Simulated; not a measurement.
All-electron atom: K2+ in [Ne] 3s2 3p5 (the NIST ground configuration). Calculated with a radial shooting solver on a logarithmic mesh with Libxc functionals: Dirac Kohn-Sham, PBE, spin-unpolarised, spherical densities, finite nucleus; open shells are shared between the two j in proportion to 2j + 1; Fermi nuclear charge, rms radius 3.4349 fm.

Spin-orbit splittings of the eigenvalues, e(l+1/2) - e(l-1/2), with zeta = 2 splitting/(2l+1) and mean radii in bohr:

| shell | occ. | splitting (eV) | zeta (eV) | <r> j=l-1/2 | <r> j=l+1/2 |
|---|---|---|---|---|---|
| 2p | 6 | 2.897 | 1.931 | 0.3486 | 0.3510 |
| 3p | 5 | 0.2977 | 0.1984 | 1.350 | 1.357 |
| 3d | 0 | 0.01697 | 0.006788 | 1.860 | 1.862 |

The calculation behind this took 0.1 s on one thread of Arm Neoverse N1. The host was shared with other jobs, which can slow a run.
